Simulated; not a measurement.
Fractional charge and spin in the 6p shell of actinium: the spin-up occupation runs from 2 to 3 and the spin-down occupation from 2 to 3; the fullest corner is Ac3+, [Hg] 6p(up 3, down 3). Calculated with a radial shooting solver on a logarithmic mesh with Libxc functionals: scalar-relativistic Kohn-Sham, PBEsol, spin-polarised, spherical densities, finite nucleus; Fermi nuclear charge, rms radius of each element as measured or else 0.836 A^(1/3) + 0.57 fm. Energy (eV) minus the two flat planes that join the four corners (they meet along the diagonal where the two added fractions sum to one electron); zero is where a piecewise linear energy would lie.

down \ up,2,2.5,3
2,0.000,-1.417,0.000
2.5,-1.417,0.203,-1.355
3,0.000,-1.355,0.000

Corners above the fullest one (they belong to Ac4+ and the next ion): (up 3, down 2) 46.662 eV, (up 2, down 3) 46.662 eV, (up 2, down 2) 105.23 eV. With half an added electron in each spin the energy lies 0.203 eV from the planes, and with half an added electron in spin up alone -1.417 eV. The planes are only a guide here: the flat-plane condition holds for ground states with one frontier orbital, while this shell is degenerate and averaged over m.

Time and hardware: 6 timed runs behind this took 0.37 to 5.6 s of wall time each (median 0.37 s), on one thread (processor not recorded).
